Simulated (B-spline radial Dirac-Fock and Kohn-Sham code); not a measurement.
Z = 99 (einsteinium), transition energy 204 keV. Model: a Dirac-Hartree-Slater potential of the neutral atom with a Latter tail (no hole, which puts coefficients of high multipoles low close above an edge), finite nucleus with surface currents. Program: a B-spline atomic structure program. Subshells that would emit electrons below 1 keV are left out.

Question: A pure transition shows α(K) = 4.33, L1/L2 = 6.81 and L1/L3 = 259. What is its multipolarity?
A. M3
B. E3
C. E1
D. M1
E. E2
F. E4
G. M2
H. M4

Answer: D. For comparison, α(K), L1/L2, L1/L3 are E1 0.0820, 2.15, 3.50; E2 0.133, 0.137, 0.334; E3 0.237, 0.0998, 0.321; E4 0.409, 0.0888, 0.318; M2 12.7, 6.45, 7.33; M3 21.2, 4.95, 1.34; M4 31.3, 3.97, 0.546.

Values without a named source are computed, but for edge energies of neutral atoms, which are taken from tables.
